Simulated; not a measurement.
Reaction (redistribution): `C[S][Zn][NH2]` + `CO[SiH](N)F` → `[NH2][Zn][NH2]` + `CO[SiH](F)SC`

Isolated molecules relaxed with PBE0-D4/def2-TZVP; ΔE leaves out vibrations. CBS: MP2 limit from def2 TZ/QZ plus the TZ coupled-cluster correction, frozen cores. DFT in def2-TZVPP. B3LYP here is the variant with VWN-RPA as its local correlation; programs differ in this. Scalar relativity is left out up to krypton. Each species was taken in one conformer, which may not be the lowest.

CCSD(T)/CBS gives +75.6 kJ/mol.

Q: Another level gave +74.5 kJ/mol. Which?
A. MP2/def2-TZVPP
B. r2SCAN-D4/def2-TZVPP
C. HF/def2-TZVPP
D. B3LYP/def2-TZVPP

A: B. r2SCAN-D4 74.5, HF/def2-TZVPP 100.6, MP2/def2-TZVPP 69.9, B3LYP 80.2 kJ/mol.

Largest T1 diagnostic among the species: 0.015.

In def2-TZVPP, CCSD(T) changes the Hartree–Fock value by −27.5 kJ/mol (the triples alone add −3.9 kJ/mol) and MP2 changes it by −30.8 kJ/mol. The D4 term adds −4.8 kJ/mol with B3LYP and −2.7 kJ/mol with PBE0; it sums over pairs of atoms, weighted by their polarisabilities, and B3LYP, whose exchange is more repulsive, gets the larger term.

CCSD(T)/CBS has its own doubt, a few kJ/mol, so smaller differences from it don't rank the levels.

Wall times of runs on species here (7 to 13 atoms): PBE0-D4/def2-TZVPP single point (4 runs), 1.2 to 3.3 s each on 2 to 4 threads, plus one NVIDIA H100 GPU for one of the runs; PBE0-D4/def2-TZVP vibrational analysis (3 runs), 37 s to 2 min each on 4 threads. They ran on AMD EPYC 7R13 or Arm Neoverse V1 (where recorded). Some hosts and some GPUs were shared, and the program was a development build.
